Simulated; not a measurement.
Total energies of (MeMg-mu-H)2 (C₂H₈Mg₂) from the program at r2SCAN-D4/def2-TZVP, gas phase (1 Eh = 27.2114 eV = 2625.5 kJ/mol). The reference geometry is relaxed at B3LYP-D4/def2-SVP.

```xyz
12

Mg    1.2742   -0.5456    0.2038
C     3.1999   -1.3123    0.4886
H     0.0737   -0.2741   -1.2217
Mg   -1.2912    0.5102   -0.1876
C    -3.1965    1.3200   -0.4897
H    -0.0941    0.2309    1.2394
H     3.3874   -2.2038   -0.1357
H     3.3814   -1.6036    1.5380
H     3.9752   -0.5708    0.2235
H    -3.7608    1.4219    0.4537
H    -3.1424    2.3270   -0.9419
H    -3.8065    0.7001   -1.1704
```

```
                 state   geometry  energy (Eh)
      charge 0 singlet  reference   -481.08854
      charge 1 doublet  reference   -480.78981
free Mg atom (singlet)          –   -200.03322
 free C atom (triplet)          –    -37.83292
 free H atom (doublet)          –     -0.49993
```

Work out the vertical ionisation energy to the doublet.

E(charge 1 doublet) − E(charge 0 singlet) = -480.78981 − (-481.08854) = 0.29873 Eh = 8.13 eV. For comparison, −ε of the highest occupied level is 5.78 eV at this level, 2.35 eV less.

What is the binding energy per atom against free atoms?

Atoms: 2 × (-200.03322) + 2 × (-37.83292) + 8 × (-0.49993) = -479.73172 Eh. Binding: -479.73172 − (-481.08854) = 1.35682 Eh = 36.92 eV, or 3.08 eV for each of 12 atoms (no zero-point energy, no counterpoise term).

Run times: of two timed runs behind this (r2SCAN-D4/def2-TZVP single point; inputs of 12 atoms), the shorter needed 2.9 s of wall time and the longer 6 s, on 4 threads of Arm Neoverse V2. Launch command: `dft run in.yaml --threads 4 --pin off --events-out ev --progress --plain --max-ram 3916MiB`. The hosts were shared, and the program was a development build.
